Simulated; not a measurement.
Cm, 96 electrons, occupied as [Hg] 5f7 6p5 6d1 7s2 7p1 (not the ground configuration). Method: scalar-relativistic Kohn-Sham, r2SCAN, spin-unpolarised, spherical densities, finite nucleus; meta-GGA in the generalised Kohn-Sham scheme; Fermi nuclear charge, rms radius 5.8153 fm; computed with a radial shooting solver on a logarithmic mesh with Libxc functionals.

Radial electron density D(r) = 4 pi r^2 rho(r):

```
   r/bohr * D(r) (the largest magnitude, 188, reaches the edge; | marks zero)
 0.000621 |   *
 0.000862 |      *
 0.001197 |         *
 0.001661 |              *
 0.002306 |                    *
 0.003201 |                           *
 0.004444 |                                  *
 0.006169 |                                       *
 0.008564 |                                        *
  0.01198 |                                     *
  0.01664 |                                   *
  0.02309 |                                        *
  0.03206 |                                                    *
   0.0445 |                                                      *
  0.06178 |                                             *
  0.08576 |                                               *
    0.119 |                                                     *
   0.1653 |                                     *
   0.2313 |                                    *
    0.321 |                                   *
   0.4457 |                *
   0.6186 |            *
   0.8588 |        *
    1.192 |    *
    1.655 | *
    2.297 |*
    3.189 *
    4.463 *
    6.195 *
      8.6 *
    11.94 *
```

D(r) has 4 maxima, at r = 0.00784, 0.0398, 0.112, 0.274 bohr, and minima at 0.0161, 0.0702, 0.195 bohr, inside which lie 1.82, 10.78, 30.14 electrons.

Time and hardware: the run behind this took 0.13 s on one thread (processor not recorded).
